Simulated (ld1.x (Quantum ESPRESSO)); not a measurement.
Pu (Z = 94), TM: configuration errors across variants

- Element: plutonium
- Generator: ld1.x (Quantum ESPRESSO) 7.5
- Type: norm-conserving Troullier–Martins (Kleinman–Bylander form)
- Functional: PBE
- Relativity: fully relativistic
- Frozen core: [Xe] 4f14 5d10
- Valence charge: 16
- Reference configuration: 5f5 6s2 6p6 6d0 7s0 7p0 (charge +3)
- Partial waves: 6p (bound): rc 2.15 bohr; 6d (bound, empty): rc 2.40 bohr; 5f (bound): rc 1.65 bohr; 6s (bound): rc 2.45 bohr
- Local potential: the s channel
- Core correction: none

Open shells are filled in proportion to 2j + 1 (rel_dist='average').

All-electron excitation energies from the reference (eV): (1) 5f6 6s2 6p6 6d0 7s1 7p0 -33.159; (2) 5f6 6s2 6p6 6d0 7s0 7p0 -21.428; (3) 5f6 6s2 6p6 6d0 7s1 7p1 -36.552; (4) 5f6 6s2 6p6 6d0.5 7s1.5 7p0 -38.241; (5) 5f5 6s2 6p6 6d0 7s2 7p0 -32.523; (6) 5f6 6s2 6p6 6d0 7s0 7p2 -33.398.

Tests that are not counted but printed errors over 1 eV. “base”: 5f6 6s2 6p6 6d0 7s2 7p0 (solver errors, printed error +5.0 eV). “wave 5f (bound): rc 1.65 bohr becomes 5f (bound): rc 1.04 bohr”: 5f6 6s2 6p6 6d0 7s2 7p0 (solver errors, printed error +4.9 eV). “wave 5f (bound): rc 1.65 bohr becomes 5f (bound): rc 1.24 bohr”: 5f6 6s2 6p6 6d0 7s2 7p0 (solver errors, printed error +5.0 eV). “wave 5f (bound): rc 1.65 bohr becomes 5f (bound): rc 1.40 bohr”: 5f6 6s2 6p6 6d0 7s2 7p0 (solver errors, printed error +5.0 eV). “wave 5f (bound): rc 1.65 bohr becomes 5f (bound): rc 1.64 bohr”: 5f6 6s2 6p6 6d0 7s2 7p0 (solver errors, printed error +5.0 eV).

A true bound ghost makes a file unfit for plane-wave use even where its test errors are small: the radial tests pick states by their node count and pass the ghost by. Where a test does run into it, the solver fails or the error is huge.

Errors AE − PS in meV (a dash: test not solved or not reliable):

```csv
change,(1),(2),(3),(4),(5),(6),bound ghosts
base,+2762,+146,+3067,+3219,+6696,+1711,p1/2
wave 5f (bound): rc 1.65 bohr becomes 5f (bound): rc 1.04 bohr,+2747,+134,+3055,+3205,+6675,+1702,p1/2
wave 5f (bound): rc 1.65 bohr becomes 5f (bound): rc 1.24 bohr,+2751,–,+3059,+3209,+6683,+1705,p1/2
wave 5f (bound): rc 1.65 bohr becomes 5f (bound): rc 1.40 bohr,+2754,+140,+3061,+3212,+6689,+1707,p1/2
wave 5f (bound): rc 1.65 bohr becomes 5f (bound): rc 1.64 bohr,+2762,+146,+3067,+3219,+6696,+1711,p1/2
wave 5f (bound): rc 1.65 bohr becomes 5f (bound): rc 1.82 bohr,+2769,+154,+3072,+3224,+6699,+1716,p1/2
wave 5f (bound): rc 1.65 bohr becomes 5f (bound): rc 1.94 bohr,+2774,+159,+3076,+3228,+6698,+1720,p1/2
wave 5f (bound): rc 1.65 bohr becomes 5f (bound): rc 2.30 bohr,+2802,+190,+3097,+3244,+6687,+1742,p1/2
wave 5f (bound): rc 1.65 bohr becomes 5f (bound): rc 2.44 bohr,+2815,+205,+3107,+3250,+6680,+1753,p1/2
```

Problem. Give the same row for: wave 5f (bound): rc 1.65 bohr becomes 5f (bound): rc 2.16 bohr.

Solution. +2792, +179, +3090, +3238, +6692, +1734; bound ghosts: p1/2. Not counted: 5f6 6s2 6p6 6d0 7s2 7p0 (solver errors, printed error +5.0 eV).

Timing: 10 timed runs behind this needed 4.7 to 7.4 s of wall time each (median 4.8 s), on one thread (processor not recorded).
